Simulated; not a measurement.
Reactions of `C[CH](C)[Ge][OH]`.

Program: an electronic-structure code. Geometries: PBE0-D4/def2-TZVP. ΔE: electronic, gas phase. CCSD(T)/CBS is the MP2 limit (def2-TZVPP, def2-QZVPP) plus CCSD(T) − MP2 in def2-TZVPP, frozen cores. This one scheme is used for every species, atoms too. For atomizations the MP2-based limit and the directly extrapolated one differ by several kJ/mol either way, and by 10 to 25 for some Ge, Se and Sn compounds, so smaller differences from it don't rank the levels. Double bonds are as drawn, so ΔE can hold a change between cis and trans. DFT in def2-TZVPP. Open shells (•) are unrestricted, without spin–orbit coupling. Spin–orbit coupling would lower the free atoms: a little for C, O; clearly for Ge. Elements past krypton have def2 core potentials. For Cd, Ge, Sb outer-core shells are correlated without core-valence functions, so the limit isn't a true one: a few kJ/mol of doubt a bond, and 10 to 20 or more in all where bonds break to atoms. Scalar relativity is left out up to krypton. One conformer a species, not always the lowest.

```json
{"reaction": "`C[CH](C)[Ge][OH]` + H₂ → `C[CH](C)[GeH]` + H₂O", "PBE0-D4 (eV)": "0.73"}
{"reaction": "`C[CH](C)[Ge][OH]` + H₂S → `[OH][Ge][SH]` + propane", "PBE0-D4 (eV)": "-1.42"}
{"reaction": "`C[CH](C)[Ge][OH]` + `C/C=C/O` → `C/C=C\\OC` + `C[CH2][Ge][OH]`", "PBE0-D4 (eV)": "0.42"}
{"reaction": "`C[CH](C)[Ge][OH]` + H₂ → `C[CH2][Ge][OH]` + CH₄", "PBE0-D4 (eV)": "-0.77"}
{"reaction": "`C[CH](C)[Ge][OH]` + HCl → `C[CH](C)[Ge][Cl]` + H₂O", "PBE0-D4 (eV)": "-0.53"}
{"reaction": "`C[CH](C)[Ge][OH]` + `[NH2][Cd][OH]` → `CC(C)[O][Cd][NH2]` + `[OH][GeH]`", "PBE0-D4 (eV)": "0.55"}
{"reaction": "`C[CH](C)[Ge][OH]` + `[CH3][SbH][OH]` → `C[CH2][SbH][OH]` + `C[CH2][Ge][OH]`", "PBE0-D4 (eV)": "0.03"}
{"reaction": "`C[CH](C)[Ge][OH]` → 3 C• + Ge• + 8 H• + O•", "PBE0-D4 (eV)": "50.87"}
{"reaction": "`C[CH](C)[Ge][OH]` + CH₃OH → `C[O][Ge][OH]` + propane", "PBE0-D4 (eV)": "-1.29"}
{"reaction": "`C[CH](C)[Ge][OH]` + dimethylamine → `C[N](C)[Ge][OH]` + propane", "PBE0-D4 (eV)": "-1.04"}
```

Q: Give the CCSD(T)/CBS values in the same order. (An estimate is asked.)

A: Computed: 0.75, -1.31, 0.45, -0.73, -0.50, 0.63, 0.05, 50.93, -1.29, -1.05 eV.

Largest T1 diagnostic: 0.016, for `[OH][GeH]`.

Wall times of runs on species here (2 to 15 atoms): PBE0-D4/def2-TZVPP single point (22 runs), 0.05 to 13 s each on 2 to 4 threads, plus one NVIDIA H100 GPU for one of the runs; PBE0-D4/def2-TZVP relaxation (22 runs), 0.15 s to 2.2 min each on 2 to 4 threads, plus one NVIDIA H100 GPU for one of the runs; MP2/def2-QZVPP single point (13 runs), 8 to 56 s each on 2 to 4 threads, plus one NVIDIA H100 GPU for one of the runs; PBE0-D4/def2-TZVP vibrational analysis (20 runs), 0.15 s to 4.4 min each on 2 to 4 threads, plus one NVIDIA H100 GPU for one of the runs. They ran on various AMD EPYC, Arm Neoverse and Intel Xeon processors (where recorded). Some hosts and some GPUs were shared, so the times are rough. The program was a development build.
